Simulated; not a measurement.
# Isomers

Structures of C₂H₄Si₂, closed shell, relaxed at PBE0-D4/def2-TZVP (vibrations not checked; lower isomers may exist, and structures with a doubtful reference or unclear bonds are left out). Computed with an electronic-structure code (basis: def2-TZVPP); correlated methods freeze the cores. B3LYP uses VWN-RPA correlation.

(1) Rank them by CCSD(T) energy, lowest first, and give each one's height above the lowest. Links in brackets join atoms within 1.22 times the sum of their covalent radii (1.1 for two metals). (An estimate is asked for; the value comes from the calculation.)
A.
C₂H₄Si₂ (C#C[SiH]=[SiH2])
```
8
angstrom
C 0.0773 -2.2562 1.1022
Si 0.7451 0.2872 -0.3566
C 0.3470 -1.2178 0.5461
Si -0.7604 1.7779 -0.7240
H -0.3997 2.9514 -1.5529
H -2.1818 1.3753 -0.8204
H 2.1798 0.6399 -0.2864
H -0.1610 -3.1685 1.5994
```
B.
C₂H₄Si₂ (C=[Si]=[Si]=C)
```
8
angstrom
C -0.3530 2.5281 -0.0432
Si -0.6311 0.8891 0.3556
Si 0.6305 -0.8892 -0.3564
C 0.3531 -2.5281 0.0433
H -0.9976 3.3157 0.3350
H 0.4601 2.8634 -0.6784
H 0.9977 -3.3157 -0.3349
H -0.4597 -2.8633 0.6790
```
C.
C₂H₄Si₂ ([C]1[SiH]2[CH2][SiH]12)
```
8
angstrom
C -0.0759 1.4240 -0.8468
Si -0.4353 -0.2087 -1.4167
Si 0.4017 0.4826 0.5693
C -0.2435 -1.2664 0.1604
H -0.5829 -0.7944 -2.7778
H 1.3101 0.7693 1.7139
H -1.1791 -1.5415 0.6505
H 0.4402 -2.1188 0.1689
```
D.
C₂H₄Si₂ (C1=[Si]2C[SiH]12)
```
8
angstrom
C 0.0461 1.5256 0.0367
Si -1.1624 -0.0090 0.4662
Si 0.9975 0.1650 -0.7176
C 0.2503 -1.1175 0.1886
H -0.3437 2.3518 -0.5561
H 0.4671 1.8912 0.9730
H 0.3599 -2.1898 0.2631
H 1.5703 0.1617 -2.1011
```

(2) Do PBE-D4, r2SCAN-D4, PBE0-D4, B3LYP-D4, wB97M-V, HF, MP2 give the same order? (A judgement: the text doesn't fix the answer.)

T1 diagnostic: at most 0.022. The restricted Hartree–Fock reference is unstable towards an unrestricted one at one or more of these structures. A large double-excitation amplitude points to some diradical character; no triplet was computed.

For scale, one of the runs: CCSD(T)/def2-TZVPP, 202 basis functions, launched by `dft run in.yaml --threads 2 --pin off --events-out ev --progress --plain --max-ram 4352MiB`. The run took 2.6 min on 2 CPU threads of an AMD EPYC 7571 (shared host), with 2.3 GiB of host memory at its peak.

## Answers

(1) By the calculation: D (0.0 kJ/mol), A (116.5 kJ/mol), B (183.7 kJ/mol), C (200.8 kJ/mol). Heights count from the lowest.

(2) The calculation gives: Lowest first: PBE0-D4 D < A < C < B; wB97M-V D < A < C < B; HF D < A < C < B; MP2 D < A < C < B. The others agree with CCSD(T).
